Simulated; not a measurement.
Removal energies from the nobelium ion No6+, [Rn] 5f(5/2: 6, 7/2: 4), by Delta-SCF beside the eigenvalue of the level emptied. Method: Dirac Kohn-Sham, PBE, spin-unpolarised, spherical densities, finite nucleus; Fermi nuclear charge, rms radius of each element as measured or else 0.836 A^(1/3) + 0.57 fm; computed with a radial shooting solver on a logarithmic mesh with Libxc functionals. Sub-shells are occupied by j as written (lower j first in brackets).

removed from                         final configuration  Delta-SCF (eV)  -eigenvalue (eV)
5f7/2                            [Rn] 5f(5/2: 6, 7/2: 3)          100.34            90.162
5f5/2                            [Rn] 5f(5/2: 5, 7/2: 4)          103.31            93.000
6p3/2         [Hg] 5f(5/2: 6, 7/2: 4) 6p(1/2: 2, 3/2: 3)          104.34            96.779
6p1/2         [Hg] 5f(5/2: 6, 7/2: 4) 6p(1/2: 1, 3/2: 4)          126.69            118.22

Run times: 5 timed runs behind this took 0.24 to 0.25 s of wall time each (median 0.24 s), on one thread (processor not recorded).
